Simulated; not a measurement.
Polarisability of the einsteinium ion Es+, [Rn] 5f11 7s1, at imaginary frequency. All-electron calculation, scalar-relativistic Kohn-Sham, LB94 model potential, spin-polarised, spherical densities, finite nucleus; open shells are filled with parallel spins first (spin-orbit coupling, left out, can overturn this in heavy ions); Fermi nuclear charge, rms radius 5.85 fm (estimated from 0.836 A^(1/3) + 0.57 fm). Program: a radial shooting solver on a logarithmic mesh with Libxc functionals. Response by self-consistent Sternheimer equations with the Hartree and adiabatic LDA kernel, the relativistic mass of each level held fixed and spin-orbit coupling left out.

| w (hartree) | alpha1(iw) (bohr^3) |
|---|---|
| 0.00266 | 37.51 |
| 0.0143 | 37.36 |
| 0.0360 | 36.57 |
| 0.0697 | 34.27 |
| 0.118 | 29.78 |
| 0.186 | 23.62 |
| 0.280 | 17.46 |
| 0.413 | 12.56 |
| 0.605 | 9.050 |
| 0.892 | 6.473 |
| 1.35 | 4.402 |
| 2.12 | 2.695 |
| 3.59 | 1.391 |
| 6.94 | 0.5362 |
| 17.5 | 0.1197 |

Static values: alpha1 = 37.51 bohr^3 (5.559 angstrom^3; uncoupled 63.57). C6 = 314.0, triple-dipole C9 = 7631 atomic units. One-pole (London) frequency 4 C6 / (3 alpha1^2) = 0.298 hartree, against 0.521 for minus the highest occupied eigenvalue.

Cost: the run behind this took 2.5 s of wall time on one thread (processor not recorded).
